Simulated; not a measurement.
CH6FNSn can be A, `N[CH](F)[SnH3]`, or B, `C[NH][SnH2][F]`.

Gas-phase electronic energies from the program, PBE0-D4/def2-TZVP geometries. CCSD(T)/CBS adds triple-zeta CCSD(T) − MP2 to the extrapolated MP2 energy (def2 sets, frozen cores). Functionals use def2-TZVPP. B3LYP here is the variant with VWN-RPA as its local correlation; programs differ in this. Elements past krypton have def2 core potentials. For Sn outer-core shells are correlated without core-valence functions, which leaves a few kJ/mol of doubt a bond. Each species was taken in one conformer, which may not be the lowest.

(1) Which isomer does CCSD(T)/CBS put lower? Give the gap. (An estimate is asked.)

(2) Give E(B) − E(A) in kJ/mol with PBE0-D4, r2SCAN-D4, HF/def2-TZVPP, B2PLYP, CCSD(T)/def2-TZVPP, B3LYP, MP2/def2-TZVPP. (An estimate is asked.)

Largest T1 diagnostic: 0.013.

Answers

(1) The calculation gave: B, by 148.7 kJ/mol.

(2) The calculation gave: PBE0-D4 -127.7, r2SCAN-D4 -134.2, HF/def2-TZVPP -148.5, B2PLYP -142.4, CCSD(T)/def2-TZVPP -136.5, B3LYP -136.2, MP2/def2-TZVPP -146.8. None reverses the order clearly.

Wall times of runs on species here (10 atoms): PBE0-D4/def2-TZVPP single point (2 runs), 1.9 to 2.3 s each; CCSD(T)/def2-TZVPP single point (2 runs), 1.8 to 2.4 min each. They ran on 4 threads of AMD EPYC 7B13 or Arm Neoverse V2. The hosts were shared, so the times are rough. The program was a development build.
